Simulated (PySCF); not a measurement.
Screening by computed properties: pick the candidate that meets the target.

Each SMILES stands for a single optimised conformer of the isolated species, non-relativistic unless stated; the electronic structure was computed with PySCF and density fitting.

Dipoles, sizes and rotational constants follow the conformer. The torsions of the flexible species, by atom-mapped SMILES:
- `[CH3:1][c:2]1[n:3][n:4][c:5]([C:6]([F:7])([F:8])[F:9])[o:10]1`: N4–C5–C6–F7 121°
- `[O:1]=[CH:2][c:3]1[cH:4][cH:5][cH:6][c:7]([Cl:8])[cH:9]1`: O1–C2–C3–C4 0°
- `[F:1][CH2:2][CH2:3][SiH2:4][C:5]([F:6])([F:7])[F:8]`: F1–C2–C3–Si4 50°, C2–C3–Si4–C5 175°, C3–Si4–C5–F6 60°
- `[F:1][C@@H:2]([CH2:3][SiH3:4])[C:5]([F:6])([F:7])[F:8]`: F1–C2–C3–Si4 -57°, F1–C2–C5–F6 176°
- `[CH2:1]=[CH:2][PH+:3]([CH3:4])[CH3:5]`: C1–C2–P3–C4 -119°

The conformers of `FCCC1OCCO1` aren't listed.

Question: Wanted: HOMO–LUMO gap above 9.3 eV (CAM-B3LYP/def2-SVPD) and static isotropic polarisability below 66 au (CAM-B3LYP/def2-SVPD), at GFN2-xTB geometries. Which candidate meets both?
A. `c1cnsc1`
B. `Cc1nnc(C(F)(F)F)o1`
C. `FCCC1OCCO1`
D. `C1CSCC[PH2+]1`
E. `O=CC1=CC=CC(Cl)=C1`

Answer: B. Computed values:
```
           species  HOMO–LUMO gap  static isotropic polarisability
O=CC1=CC=CC(Cl)=C1        7.65 eV                          97.7 au
     C1CSCC[PH2+]1        8.63 eV                          79.7 au
           c1cnsc1        8.99 eV                          55.7 au
Cc1nnc(C(F)(F)F)o1        9.71 eV                          64.2 au
        FCCC1OCCO1       10.28 eV                          67.0 au
```

Question: Wanted: smallest rotational constant between 0.8 GHz and 2.4 GHz (GFN2-xTB) and electronic spatial extent ⟨r²⟩ about the centre of nuclear charge above 1000 bohr² (B3LYP/def2-SVPD), at GFN2-xTB geometries. Which candidate meets both?
A. `FCC[SiH2]C(F)(F)F`
B. `C=C[PH+](C)C`
C. `C[P+]1(C)CC1`
D. `F[C@@H](C[SiH3])C(F)(F)F`

Answer: D. Computed values:
```
                 species  smallest rotational constant  electronic spatial extent ⟨r²⟩ about the centre of nuclear charge
       FCC[SiH2]C(F)(F)F                     0.729 GHz                                                         1484 bohr²
F[C@@H](C[SiH3])C(F)(F)F                     0.836 GHz                                                         1350 bohr²
            C=C[PH+](C)C                     2.118 GHz                                                          636 bohr²
            C[P+]1(C)CC1                     2.677 GHz                                                          552 bohr²
```

Question: Wanted: HOMO energy above -9.5 eV (CAM-B3LYP/def2-SVPD) and lowest singlet excitation below 5.6 eV (TDDFT CAM-B3LYP/def2-SVPD), at GFN2-xTB geometries. Which candidate meets both?
A. `C1CSCC[PH2+]1`
B. `O=Cc1cccc(Cl)c1`
C. `c1(C)oc(nn1)C(F)(F)F`
D. `FCCC1OCCO1`

Answer: B. Computed values:
| species | HOMO energy | lowest singlet excitation |
| --- | --- | --- |
| C1CSCC[PH2+]1 | -12.11 eV | 5.65 eV |
| c1(C)oc(nn1)C(F)(F)F | -10.01 eV | 5.52 eV |
| FCCC1OCCO1 | -8.97 eV | 7.30 eV |
| O=Cc1cccc(Cl)c1 | -8.82 eV | 3.86 eV |

Wall-clock times: TDDFT CAM-B3LYP/def2-SVPD (5 runs, 8 to 17 atoms), 11 s to 1.8 min each; TDDFT B3LYP/def2-SVPD (4 runs, 14 to 15 atoms), 47 to 93 s each. They ran on one thread of various Arm Neoverse processors (where recorded). The times give a sense of scale, and aren't a controlled comparison. Some hosts were shared with other jobs.
